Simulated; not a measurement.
Consider the formal exchange of groups at a Ge–N bond: `F[SiH]1C[N]1[GeH3]` + `BC` → `C[BH][GeH3]` + `F[SiH]1CN1`.

Isolated molecules relaxed with PBE0-D4/def2-TZVP; ΔE leaves out vibrations. CCSD(T)/CBS is the MP2 limit (def2-TZVPP, def2-QZVPP) plus CCSD(T) − MP2 in def2-TZVPP, frozen cores. This one scheme is used for every species. DFT in def2-TZVPP. B3LYP here is the variant with VWN-RPA as its local correlation; programs differ in this. For Ge outer-core shells are correlated without core-valence functions, which leaves a few kJ/mol of doubt a bond. Scalar relativity is left out up to krypton.

```csv
level,ΔE (kJ/mol),difference from CCSD(T)/CBS
PBE-D4,16.3,-13.2
r2SCAN-D4,24.0,-5.5
PBE0-D4,21.7,-7.8
B3LYP-D4,31.4,1.9
ωB97X-V,30.6,1.1
ωB97M-V,29.3,-0.2
B2PLYP,33.8,4.3
PBE,13.6,-15.9
r2SCAN,23.2,-6.3
PBE0,19.3,-10.2
B3LYP,27.1,-2.4
HF/def2-TZVPP,49.1,19.6
MP2/def2-TZVPP,41.1,11.6
SCS-MP2/def2-TZVPP,43.9,14.4
CCSD/def2-TZVPP,34.2,4.7
CCSD(T)/def2-TZVPP,33.7,4.2
HF/def2-QZVPP,50.5,21.0
MP2/def2-QZVPP,39.2,9.7
SCS-MP2/def2-QZVPP,42.3,12.8
HF/CBS(def2),50.6,21.1
MP2/CBS(def2),37.0,7.5
CCSD/CBS(def2),30.1,0.6
CCSD(T)/CBS,29.5,0
```

Largest T1 diagnostic among the species: 0.012.

In def2-TZVPP, CCSD(T) changes the Hartree–Fock value by −15.4 kJ/mol (the triples alone add −0.5 kJ/mol) and MP2 changes it by −8.0 kJ/mol. The D4 term adds +4.3 kJ/mol with B3LYP and +2.4 kJ/mol with PBE0; it sums over pairs of atoms, weighted by their polarisabilities, and B3LYP, whose exchange is more repulsive, gets the larger term.

CCSD(T)/CBS has its own doubt, a few kJ/mol and more with outer-core shells, so smaller differences from it don't rank the levels.

Wall times of runs on species here (7 to 11 atoms): PBE-D4/def2-TZVPP single point (4 runs), 1.5 to 3.5 s each on 2 to 4 threads; wB97X-V/def2-TZVPP single point (4 runs), 3.7 to 11 s each on 2 to 4 threads; wB97M-V/def2-TZVPP single point (4 runs), 3.8 to 16 s each on 2 to 4 threads; PBE0-D4/def2-TZVP vibrational analysis (3 runs), 38 s to 2.3 min each on 2 threads. They ran on AMD EPYC 9R14 or Arm Neoverse V2 (where recorded). Some hosts were shared, and the program was a development build.
